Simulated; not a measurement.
`COc1ccc(-c2cc3sc(-c4cc5sc(-c6cc7sc(-c8cc9sc(-c%10cc%11sc(-c%12cc%13sc(-c%14ccc(C(F)=C(F)F)cc%14)cc%13s%12)cc%11s%10)cc9s8)cc7s6)cc5s4)cc3s2)cc1`. Charge 0, multiplicity 1. Geometry PBE-D4/def2-SVP.

```xyz
90

C    16.473  -17.414   -0.569
O    15.333  -17.379    0.270
C    14.482  -16.324    0.162
C    14.643  -15.250   -0.741
C    13.707  -14.210   -0.762
C    12.583  -14.201    0.095
C    11.612  -13.110    0.054
C    11.442  -12.135   -0.928
C    10.393  -11.238   -0.608
S     9.681   -9.848   -1.381
C     8.522   -9.650   -0.057
C     7.564   -8.577   -0.098
C     7.375   -7.614   -1.094
C     6.328   -6.720   -0.767
S     5.602   -5.338   -1.538
C     4.469   -5.126   -0.193
C     3.515   -4.050   -0.220
C     3.306   -3.090   -1.215
C     2.275   -2.188   -0.864
S     1.541   -0.800   -1.620
C     0.453   -0.571   -0.242
C    -0.489    0.516   -0.241
C    -0.703    1.491   -1.220
C    -1.722    2.397   -0.844
S    -2.463    3.793   -1.575
C    -3.520    4.022   -0.174
C    -4.469    5.105   -0.140
C    -5.536    5.276    0.749
C    -6.250    6.466    0.484
S    -7.642    7.245    1.184
C    -7.549    8.564    0.006
C    -8.517    9.629    0.055
C    -9.619    9.760    0.905
C   -10.340   10.950    0.648
S   -11.760   11.699    1.316
C   -11.631   13.063    0.195
C   -12.609   14.144    0.244
C   -13.795   14.042    1.014
C   -14.728   15.076    1.067
C   -14.520   16.275    0.341
C   -15.446   17.404    0.349
F   -15.095   18.466   -0.416
C   -16.618   17.543    1.022
F   -17.376   18.623    0.951
F   -17.138   16.622    1.823
C   -13.339   16.383   -0.434
C   -12.408   15.347   -0.478
C   -10.528   12.929   -0.649
C    -9.805   11.741   -0.392
S    -8.380   10.995   -1.063
C    -6.482    8.396   -0.880
C    -5.754    7.215   -0.606
S    -4.361    6.436   -1.302
C    -3.306    3.045    0.804
C    -2.298    2.133    0.419
S    -1.564    0.734    1.151
C     0.658   -1.536    0.748
C     1.684   -2.441    0.393
S     2.420   -3.823    1.153
C     4.658   -6.092    0.800
C     5.704   -6.984    0.473
S     6.431   -8.364    1.246
C     8.692  -10.624    0.931
C     9.746  -11.514    0.615
S    10.461  -12.902    1.382
C    12.440  -15.293    0.991
C    13.368  -16.330    1.030
H    17.137  -16.535   -0.405
H    17.026  -18.335   -0.307
H    16.195  -17.454   -1.646
H    15.502  -15.209   -1.424
H    13.869  -13.372   -1.456
H    12.041  -12.095   -1.846
H     7.978   -7.576   -2.010
H     3.885   -3.061   -2.148
H    -0.136    1.529   -2.160
H    -5.784    4.549    1.533
H    -9.879    9.014    1.667
H   -13.998   13.120    1.580
H   -15.631   14.945    1.677
H   -13.154   17.305   -1.002
H   -11.496   15.480   -1.077
H   -10.275   13.659   -1.428
H    -6.258    9.106   -1.688
H    -3.850    3.022    1.756
H     0.082   -1.567    1.682
H     4.055   -6.132    1.716
H     8.069  -10.675    1.834
H    11.570  -15.333    1.665
H    13.252  -17.175    1.724
```

Single mean-field runs in def2-SVP are fitted with def2-universal-jkfit.

Q: Estimate the orbital energies around the gap (eV) with PBE-D4/def2-SVP, r2SCAN-D4/def2-SVP, PBE0-D4/def2-SVP.

A: 
```json
{"orbital": "HOMO−9", "PBE-D4/def2-SVP": "-5.86", "r2SCAN-D4/def2-SVP": "-6.18", "PBE0-D4/def2-SVP": "-6.97"}
{"orbital": "HOMO−8", "PBE-D4/def2-SVP": "-5.79", "r2SCAN-D4/def2-SVP": "-6.11", "PBE0-D4/def2-SVP": "-6.91"}
{"orbital": "HOMO−7", "PBE-D4/def2-SVP": "-5.73", "r2SCAN-D4/def2-SVP": "-6.04", "PBE0-D4/def2-SVP": "-6.84"}
{"orbital": "HOMO−6", "PBE-D4/def2-SVP": "-5.68", "r2SCAN-D4/def2-SVP": "-5.99", "PBE0-D4/def2-SVP": "-6.79"}
{"orbital": "HOMO−5", "PBE-D4/def2-SVP": "-5.66", "r2SCAN-D4/def2-SVP": "-5.95", "PBE0-D4/def2-SVP": "-6.73"}
{"orbital": "HOMO−4", "PBE-D4/def2-SVP": "-5.59", "r2SCAN-D4/def2-SVP": "-5.90", "PBE0-D4/def2-SVP": "-6.68"}
{"orbital": "HOMO−3", "PBE-D4/def2-SVP": "-5.35", "r2SCAN-D4/def2-SVP": "-5.61", "PBE0-D4/def2-SVP": "-6.33"}
{"orbital": "HOMO−2", "PBE-D4/def2-SVP": "-5.00", "r2SCAN-D4/def2-SVP": "-5.23", "PBE0-D4/def2-SVP": "-5.87"}
{"orbital": "HOMO−1", "PBE-D4/def2-SVP": "-4.63", "r2SCAN-D4/def2-SVP": "-4.84", "PBE0-D4/def2-SVP": "-5.43"}
{"orbital": "HOMO", "PBE-D4/def2-SVP": "-4.34", "r2SCAN-D4/def2-SVP": "-4.52", "PBE0-D4/def2-SVP": "-5.07"}
{"orbital": "LUMO", "PBE-D4/def2-SVP": "-3.05", "r2SCAN-D4/def2-SVP": "-3.15", "PBE0-D4/def2-SVP": "-2.66"}
{"orbital": "LUMO+1", "PBE-D4/def2-SVP": "-2.76", "r2SCAN-D4/def2-SVP": "-2.83", "PBE0-D4/def2-SVP": "-2.31"}
{"orbital": "LUMO+2", "PBE-D4/def2-SVP": "-2.42", "r2SCAN-D4/def2-SVP": "-2.47", "PBE0-D4/def2-SVP": "-1.90"}
{"orbital": "LUMO+3", "PBE-D4/def2-SVP": "-2.09", "r2SCAN-D4/def2-SVP": "-2.11", "PBE0-D4/def2-SVP": "-1.48"}
{"orbital": "LUMO+4", "PBE-D4/def2-SVP": "-1.76", "r2SCAN-D4/def2-SVP": "-1.76", "PBE0-D4/def2-SVP": "-1.09"}
{"orbital": "LUMO+5", "PBE-D4/def2-SVP": "-1.48", "r2SCAN-D4/def2-SVP": "-1.45", "PBE0-D4/def2-SVP": "-0.73"}
```

Wall-clock times with 90 atoms in the input: PBE-D4/def2-SVP single point, 7 s; r2SCAN-D4/def2-SVP single point, 10 s; PBE0-D4/def2-SVP single point, 15 s. They ran on one NVIDIA H100 GPU, with 11 threads of AMD EPYC 7R13. Launch command: `dft run in.yaml --threads 11 --pin off --events-out ev --progress --plain --max-ram 174080MiB --backend cuda --devices 0, --max-vram 75GiB`. Each time covers all that its run computed. The hosts were shared, so the times are rough. The program was a development build.
